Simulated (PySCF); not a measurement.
Isomers of C7H14O2.

All values: PBE0/pcSseg-1 (PySCF) at GFN2-xTB geometries, gas phase, one conformer each.

**Question.** Rank by the lowest IAO charge on any atom, lowest value first.
A. `[CH3:1][CH2:2][CH:3]([CH2:4][CH3:5])[O:6][C:7]([CH3:8])=[O:9]` with C1–C2–C3–C4 177°, C2–C3–C4–C5 -177°, C2–C3–O6–C7 124°, C3–O6–C7–C8 180° (3-pentyl acetate)
B. `[CH3:1][CH:2]([CH3:3])[C@@H:4]([CH3:5])[CH2:6][O:7][CH:8]=[O:9]` with C1–C2–C4–C5 176°, C2–C4–C6–O7 -63°, C4–C6–O7–C8 112°, C6–O7–C8–O9 2°
C. `[CH3:1][CH2:2][C:3](=[O:4])[C@@H:5]([CH3:6])[CH2:7][O:8][CH3:9]` with C1–C2–C3–O4 -1°, C2–C3–C5–C6 145°, C3–C5–C7–O8 67°, C5–C7–O8–C9 -179°
D. `[OH:1][CH2:2][C@@H:3]1[CH2:4][CH2:5][CH2:6][CH2:7][O:8][CH2:9]1` with H–O1–C2–C3 57°, O1–C2–C3–C4 -176°, C2–C3–C4–C5 169°, C3–C4–C5–C6 88°, C4–C5–C6–C7 -47°, C5–C6–C7–O8 -30°

**Answer.** D (-0.549 e), A (-0.475 e), B (-0.454 e), C (-0.421 e).

**Question.** Rank by HOMO–LUMO gap, lowest first.
A. `[CH3:1][CH2:2][CH:3]([CH2:4][CH3:5])[O:6][C:7]([CH3:8])=[O:9]` with C1–C2–C3–C4 177°, C2–C3–C4–C5 -177°, C2–C3–O6–C7 124°, C3–O6–C7–C8 180° (3-pentyl acetate)
B. `[CH2:1]=[CH:2][C@:3]([CH3:4])([CH2:5][O:6][CH3:7])[O:8][CH3:9]` with C1–C2–C3–C4 -153°, C2–C3–C5–O6 58°, C3–C5–O6–C7 180°, C2–C3–O8–C9 -69°
C. `[CH3:1][CH2:2][C:3](=[O:4])[C@@H:5]([CH3:6])[CH2:7][O:8][CH3:9]` with C1–C2–C3–O4 -1°, C2–C3–C5–C6 145°, C3–C5–C7–O8 67°, C5–C7–O8–C9 -179°
D. `[CH3:1][C:2](=[O:3])[C@H:4]([CH3:5])[O:6][CH:7]([CH3:8])[CH3:9]` with C1–C2–C4–C5 101°, C2–C4–O6–C7 -152°, C4–O6–C7–C8 -155°
E. `[CH3:1][CH2:2][C:3]([CH3:4])([CH3:5])[C:6](=[O:7])[O:8][CH3:9]` with C1–C2–C3–C4 61°, C2–C3–C6–O7 124°, C3–C6–O8–C9 -179°
F. `[CH3:1][O:2][C:3]([CH3:4])([O:5][CH3:6])[CH:7]1[CH2:8][CH2:9]1` with C1–O2–C3–C4 -56°, O2–C3–O5–C6 61°, O2–C3–C7–C8 47°

**Answer.** D (6.64 eV), C (6.84 eV), B (7.64 eV), E (8.21 eV), A (8.37 eV), F (9.08 eV).

**Question.** Rank by LUMO energy, lowest first.
A. `[CH3:1][C:2](=[O:3])[C@H:4]([CH3:5])[O:6][CH:7]([CH3:8])[CH3:9]` with C1–C2–C4–C5 101°, C2–C4–O6–C7 -152°, C4–O6–C7–C8 -155°
B. `[CH3:1][CH2:2][C:3]([CH3:4])([CH3:5])[C:6](=[O:7])[O:8][CH3:9]` with C1–C2–C3–C4 61°, C2–C3–C6–O7 124°, C3–C6–O8–C9 -179°
C. `[OH:1][CH2:2][C@@H:3]1[CH2:4][CH2:5][CH2:6][CH2:7][O:8][CH2:9]1` with H–O1–C2–C3 57°, O1–C2–C3–C4 -176°, C2–C3–C4–C5 169°, C3–C4–C5–C6 88°, C4–C5–C6–C7 -47°, C5–C6–C7–O8 -30°
D. `[CH3:1][O:2][C:3]([CH3:4])([O:5][CH3:6])[CH:7]1[CH2:8][CH2:9]1` with C1–O2–C3–C4 -56°, O2–C3–O5–C6 61°, O2–C3–C7–C8 47°
E. `[CH3:1][CH:2]([CH3:3])[C@@H:4]([CH3:5])[CH2:6][O:7][CH:8]=[O:9]` with C1–C2–C4–C5 176°, C2–C4–C6–O7 -63°, C4–C6–O7–C8 112°, C6–O7–C8–O9 2°
F. `[CH3:1][CH2:2][C:3](=[O:4])[C@@H:5]([CH3:6])[CH2:7][O:8][CH3:9]` with C1–C2–C3–O4 -1°, C2–C3–C5–C6 145°, C3–C5–C7–O8 67°, C5–C7–O8–C9 -179°

**Answer.** A (-0.31 eV), F (-0.17 eV), E (0.21 eV), B (0.46 eV), C (1.27 eV), D (1.61 eV).

All values together:

```json
{"SMILES": "CCC(=O)[C@@H](C)COC", "μ (D)": "2.74", "HOMO (eV)": "-7.01", "LUMO (eV)": "-0.17", "lowest IAO charge (e)": "-0.421 (O)", "highest IAO charge (e)": "+0.393 (C)", "lowest Hirshfeld charge (e)": "-0.221 (O)", "highest Hirshfeld charge (e)": "+0.176 (C)"}
{"SMILES": "CCC(CC)OC(C)=O", "μ (D)": "2.01", "HOMO (eV)": "-7.86", "LUMO (eV)": "0.51", "lowest IAO charge (e)": "-0.475 (C)", "highest IAO charge (e)": "+0.527 (C)", "lowest Hirshfeld charge (e)": "-0.262 (O)", "highest Hirshfeld charge (e)": "+0.220 (C)"}
{"SMILES": "CCC(=O)O[C@@H](C)CC", "μ (D)": "1.86", "HOMO (eV)": "-7.88", "LUMO (eV)": "0.51", "lowest IAO charge (e)": "-0.471 (O)", "highest IAO charge (e)": "+0.521 (C)", "lowest Hirshfeld charge (e)": "-0.248 (O)", "highest Hirshfeld charge (e)": "+0.220 (C)"}
{"SMILES": "COC(C)(OC)C1CC1", "μ (D)": "0.30", "HOMO (eV)": "-7.48", "LUMO (eV)": "1.61", "lowest IAO charge (e)": "-0.435 (C)", "highest IAO charge (e)": "+0.397 (C)", "lowest Hirshfeld charge (e)": "-0.141 (O)", "highest Hirshfeld charge (e)": "+0.155 (C)"}
{"SMILES": "CC(=O)[C@H](C)OC(C)C", "μ (D)": "2.99", "HOMO (eV)": "-6.95", "LUMO (eV)": "-0.31", "lowest IAO charge (e)": "-0.480 (C)", "highest IAO charge (e)": "+0.397 (C)", "lowest Hirshfeld charge (e)": "-0.241 (O)", "highest Hirshfeld charge (e)": "+0.171 (C)"}
{"SMILES": "CO[C@H]1CC[C@H](O)CC1", "μ (D)": "2.01", "HOMO (eV)": "-7.21", "LUMO (eV)": "1.16", "lowest IAO charge (e)": "-0.560 (O)", "highest IAO charge (e)": "+0.345 (H)", "lowest Hirshfeld charge (e)": "-0.218 (O)", "highest Hirshfeld charge (e)": "+0.162 (H)"}
{"SMILES": "CCOC(=O)[C@@H](C)CC", "μ (D)": "1.67", "HOMO (eV)": "-7.83", "LUMO (eV)": "0.44", "lowest IAO charge (e)": "-0.478 (O)", "highest IAO charge (e)": "+0.517 (C)", "lowest Hirshfeld charge (e)": "-0.251 (O)", "highest Hirshfeld charge (e)": "+0.220 (C)"}
{"SMILES": "OC[C@@H]1CCCCOC1", "μ (D)": "1.97", "HOMO (eV)": "-7.06", "LUMO (eV)": "1.27", "lowest IAO charge (e)": "-0.549 (O)", "highest IAO charge (e)": "+0.345 (H)", "lowest Hirshfeld charge (e)": "-0.226 (O)", "highest Hirshfeld charge (e)": "+0.164 (H)"}
{"SMILES": "C=C[C@](C)(COC)OC", "μ (D)": "0.32", "HOMO (eV)": "-7.35", "LUMO (eV)": "0.29", "lowest IAO charge (e)": "-0.441 (C)", "highest IAO charge (e)": "+0.221 (C)", "lowest Hirshfeld charge (e)": "-0.132 (C/O)", "highest Hirshfeld charge (e)": "+0.085 (C)"}
{"SMILES": "CC(C)[C@@H](C)COC=O", "μ (D)": "2.02", "HOMO (eV)": "-8.25", "LUMO (eV)": "0.21", "lowest IAO charge (e)": "-0.454 (O)", "highest IAO charge (e)": "+0.402 (C)", "lowest Hirshfeld charge (e)": "-0.240 (O)", "highest Hirshfeld charge (e)": "+0.180 (C)"}
{"SMILES": "CCC(C)(C)C(=O)OC", "μ (D)": "1.85", "HOMO (eV)": "-7.75", "LUMO (eV)": "0.46", "lowest IAO charge (e)": "-0.467 (O)", "highest IAO charge (e)": "+0.511 (C)", "lowest Hirshfeld charge (e)": "-0.248 (O)", "highest Hirshfeld charge (e)": "+0.218 (C)"}
```

Conformers: `[CH3:1][CH2:2][C:3](=[O:4])[C@@H:5]([CH3:6])[CH2:7][O:8][CH3:9]` with C1–C2–C3–O4 -1°, C2–C3–C5–C6 145°, C3–C5–C7–O8 67°, C5–C7–O8–C9 -179°; `[CH3:1][CH2:2][CH:3]([CH2:4][CH3:5])[O:6][C:7]([CH3:8])=[O:9]` with C1–C2–C3–C4 177°, C2–C3–C4–C5 -177°, C2–C3–O6–C7 124°, C3–O6–C7–C8 180°; `[CH3:1][CH2:2][C:3](=[O:4])[O:5][C@@H:6]([CH3:7])[CH2:8][CH3:9]` with C1–C2–C3–O4 -1°, C2–C3–O5–C6 180°, C3–O5–C6–C7 84°, O5–C6–C8–C9 64°; `[CH3:1][O:2][C:3]([CH3:4])([O:5][CH3:6])[CH:7]1[CH2:8][CH2:9]1` with C1–O2–C3–C4 -56°, O2–C3–O5–C6 61°, O2–C3–C7–C8 47°; `[CH3:1][C:2](=[O:3])[C@H:4]([CH3:5])[O:6][CH:7]([CH3:8])[CH3:9]` with C1–C2–C4–C5 101°, C2–C4–O6–C7 -152°, C4–O6–C7–C8 -155°; `[CH3:1][O:2][C@H:3]1[CH2:4][CH2:5][C@H:6]([OH:7])[CH2:8][CH2:9]1` with C1–O2–C3–C4 75°, C5–C6–O7–H 54°, O2–C3–C4–C5 61°, C3–C4–C5–C6 59°, C4–C5–C6–O7 63°, C5–C6–C8–C9 57°; `[CH3:1][CH2:2][O:3][C:4](=[O:5])[C@@H:6]([CH3:7])[CH2:8][CH3:9]` with C1–C2–O3–C4 -82°, C2–O3–C4–O5 -1°, O3–C4–C6–C7 120°, C4–C6–C8–C9 63°; `[OH:1][CH2:2][C@@H:3]1[CH2:4][CH2:5][CH2:6][CH2:7][O:8][CH2:9]1` with H–O1–C2–C3 57°, O1–C2–C3–C4 -176°, C2–C3–C4–C5 169°, C3–C4–C5–C6 88°, C4–C5–C6–C7 -47°, C5–C6–C7–O8 -30°; `[CH2:1]=[CH:2][C@:3]([CH3:4])([CH2:5][O:6][CH3:7])[O:8][CH3:9]` with C1–C2–C3–C4 -153°, C2–C3–C5–O6 58°, C3–C5–O6–C7 180°, C2–C3–O8–C9 -69°; `[CH3:1][CH:2]([CH3:3])[C@@H:4]([CH3:5])[CH2:6][O:7][CH:8]=[O:9]` with C1–C2–C4–C5 176°, C2–C4–C6–O7 -63°, C4–C6–O7–C8 112°, C6–O7–C8–O9 2°; `[CH3:1][CH2:2][C:3]([CH3:4])([CH3:5])[C:6](=[O:7])[O:8][CH3:9]` with C1–C2–C3–C4 61°, C2–C3–C6–O7 124°, C3–C6–O8–C9 -179°.

Time and hardware: 11 timed runs behind this (PBE0/pcSseg-1 NMR shielding; inputs of 23 atoms) needed 32 s to 2.8 min of wall time each (median 48 s), on one thread of Arm Neoverse V1 (where recorded). Some hosts were shared with other jobs.
